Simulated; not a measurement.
Values are calculated unless marked as measured or tabulated.
Problem. Species: Po+. Configuration: [Hg] 6p3 (the NIST ground configuration). Level of theory: Dirac Kohn-Sham, BLYP, spin-unpolarised, spherical densities, finite nucleus; open shells are shared between the two j in proportion to 2j + 1; Fermi nuclear charge, rms radius 5.5628 fm (a radial shooting solver on a logarithmic mesh with Libxc functionals). Some entries of the table are withheld. Estimate them.

orbital  occ.  eigenvalue (hartree)  r(max) (bohr)
1s1/2       2             -3419.586       0.009479
2s1/2       2             -616.9141        0.05548
2p1/2       2                   (1)            (2)
2p3/2       4                   (3)            (4)
3s1/2       2             -149.9285         0.1562
3p1/2       2             -139.1901            (5)
3p3/2       4             -118.9070            (6)
3d3/2       4             -101.2427            (7)
3d5/2       6             -96.95864            (8)
4s1/2       2             -35.08652         0.3501
4p1/2       2             -30.38237         0.3471
4p3/2       4             -25.34917         0.3793
4d3/2       4                   (9)         0.3696
4d5/2       6                  (10)         0.3793
4f5/2       6              -6.76597         0.3324
5s1/2       2              -6.59618         0.7539
4f7/2       8              -6.54625         0.3368
5p1/2       2              -4.93686           (11)
5p3/2       4              -3.93712           (12)
5d3/2       4              -1.59572         0.9818
5d5/2       6              -1.46885          1.011
6s1/2       2              -0.90916          1.777
6p1/2       1              -0.54798          2.052
6p3/2       2              -0.44499          2.313

Solution. 
(1) 2p1/2 eigenvalue (hartree): -593.3463
(2) 2p1/2 r(max) (bohr): 0.04040
(3) 2p3/2 eigenvalue (hartree): -503.0618
(4) 2p3/2 r(max) (bohr): 0.04835
(5) 3p1/2 r(max) (bohr): 0.1452
(6) 3p3/2 r(max) (bohr): 0.1612
(7) 3d3/2 r(max) (bohr): 0.1249
(8) 3d5/2 r(max) (bohr): 0.1293
(9) 4d3/2 eigenvalue (hartree): -17.68027
(10) 4d5/2 eigenvalue (hartree): -16.74109
(11) 5p1/2 r(max) (bohr): 0.7866
(12) 5p3/2 r(max) (bohr): 0.8619

The calculation behind this took 0.35 s of wall time on one thread (processor not recorded).
